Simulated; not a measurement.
Harmonic frequencies (cm⁻¹) at PBE0-D4/def2-TZVP from the program: 83, 129, 215, 241, 287, 327, 506, 691, 752, 916, 1001, 1059, 1076, 1178, 1188, 1211, 1244, 1281, 1321, 1411, 1451, 1471, 1481, 1492, 1510, 2720, 2968, 2993, 3014, 3044, 3081, 3134, 3139.

Each molecule was computed in one conformer, which needn't be the lowest.

Question: Which molecule is it?
A. `CNCC(F)(F)F`
B. `COCCS`
C. `COC(C)S`
D. `COCSC`

Answer: B.

Wall-clock times of runs on species here: PBE0-D4/def2-TZVP vibrational analysis (4 runs), 1.7 to 3.2 min each. They ran on 2 to 4 threads of various AMD EPYC, Arm Neoverse and Intel Xeon processors (where recorded), plus one NVIDIA H100 GPU for one of the runs. Some shared hosts and GPUs; development build.
